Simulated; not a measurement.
Initial-state core-level shifts of neutral darmstadtium when its valence configuration changes from [Rn] 5f14 6d9 7s1. All-electron calculation, Dirac Kohn-Sham, PBE, spin-unpolarised, spherical densities, finite nucleus; open shells fill j = l - 1/2 first; Fermi nuclear charge, rms radius 6.05 fm (estimated from 0.836 A^(1/3) + 0.57 fm). Program: a radial shooting solver on a logarithmic mesh with Libxc functionals. Shifts are changes of the shell-averaged eigenvalues in eV (positive: less bound); the change of the density at the nucleus, which sets a Mossbauer isomer shift, is in e/bohr^3, on a base of 2.917e+07.

| valence | 4d | 5s | 5d | 6p | density at nucleus |
|---|---|---|---|---|---|
| 5f14 6d10 | +1.206 | +1.202 | +1.212 | +1.101 | -1233 |
| 5f12 6d9 7s1 7p2 | -23.255 | -22.159 | -20.172 | -10.890 | +2245 |
| 5f13 6d9 7s2 | -10.065 | -9.558 | -8.607 | -4.064 | +2194 |
| 5f11 6d9 7s1 7p3 | -37.077 | -35.304 | -32.207 | -18.034 | +3388 |
| 5f13 6d9 7p2 | -12.566 | -12.062 | -11.102 | -6.538 | -129 |
| 5f13 6d10 7s1 | -8.554 | -8.056 | -7.098 | -2.707 | +786 |
| 5f13 6d9 7s1 7p1 | -11.374 | -10.868 | -9.913 | -5.363 | +1067 |
| 5f13.5 6d9 7s0.5 7p1 | -6.243 | -6.001 | -5.531 | -3.277 | -42 |
| 5f12.5 6d10 7s0.5 7p1 | -14.998 | -14.222 | -12.758 | -6.057 | +738 |

Run times: 10 timed runs behind this took 0.22 to 0.24 s of wall time each (median 0.23 s), on one thread (processor not recorded).
